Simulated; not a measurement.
Computed with an electronic-structure code on PBE0-D4/def2-TZVP structures; ΔE is electronic, products minus reactants. CCSD(T)/CBS is the MP2 limit (def2-TZVPP, def2-QZVPP) plus CCSD(T) − MP2 in def2-TZVPP, frozen cores. This one scheme is used for every species. Functionals use def2-TZVPP. Each species was taken in one conformer, which may not be the lowest.

`CS[Si](F)(Cl)Cl` + H–F → `F[Si](F)(Cl)Cl` + CH₃SH  (ligand exchange at the Si–S bond)

`CS[Si](F)(Cl)Cl`:

```xyz
9

C    -0.172   -0.076    1.560
S    -1.241   -0.475    0.141
Si    0.037    0.089   -1.411
F     0.388    1.633   -1.349
Cl   -0.900   -0.287   -3.163
Cl    1.832   -0.865   -1.345
H     0.741   -0.667    1.534
H     0.061    0.987    1.586
H    -0.746   -0.339    2.448
```

H–F:

Z-matrix (Å, degrees):
```
F
H 1 0.920
```

`F[Si](F)(Cl)Cl`:

```xyz
5

F    -1.102    0.636    1.001
Si   -0.044   -0.037    0.055
F    -0.009   -1.570    0.394
Cl   -0.610    0.208   -1.855
Cl    1.764    0.762    0.405
```

CH₃SH:

Cartesian coordinates in Å:
```
C 0.444 0.052 -0.203
S -1.071 -0.836 0.219
H 0.238 0.922 -0.825
H 1.056 -0.646 -0.774
H 0.996 0.348 0.689
H -1.664 0.160 0.894
```

Is it downhill or uphill in electronic energy at CCSD(T)/CBS, and by how much? (An estimate is asked.)

Computed: Downhill: ΔE = -18.4 kcal/mol.

What do these levels give: LDA (SPW92), ωB97X-V, r2SCAN, CCSD(T)/def2-TZVPP, HF/def2-QZVPP, MP2/def2-QZVPP? (Best estimate.)

The calculation gave: LDA (SPW92) -16.9, ωB97X-V -19.7, r2SCAN -20.0, CCSD(T)/def2-TZVPP -19.9, HF/def2-QZVPP -27.7, MP2/def2-QZVPP -17.3 kcal/mol.

Largest T1 diagnostic among the species: 0.010.

Leaving LDA and LC-ωPBE aside and taking each functional with its dispersion term where it has one, the values, not all of them listed here, spread over 7.4 kcal/mol, from B2PLYP to revPBE-D4. LDA lies +0.8 kcal/mol from PBE without D4. The D4 term adds +3.8 kcal/mol with B3LYP and +2.1 kcal/mol with PBE0; it sums over pairs of atoms, weighted by their polarisabilities, and B3LYP, whose exchange is more repulsive, gets the larger term.

B3LYP here is the variant with VWN-RPA as its local correlation; programs differ in this.

Wall times of runs on species here (2 to 9 atoms): revPBE-D4/def2-TZVPP single point (4 runs), 0.15 to 2.5 s each on 2 to 4 threads; CCSD(T)/def2-TZVPP single point (4 runs), 0.25 s to 4.1 min each on 2 to 4 threads, plus one NVIDIA H100 GPU for one of the runs; PBE0-D4/def2-TZVP relaxation (4 runs), 0.76 to 43 s each on 2 to 4 threads, plus one NVIDIA H100 GPU for one of the runs; MP2/def2-QZVPP single point, 22 s on 4 threads. They ran on various AMD EPYC, Arm Neoverse and Intel Xeon processors (where recorded). Some hosts and some GPUs were shared, so the times are rough. The program was a development build.
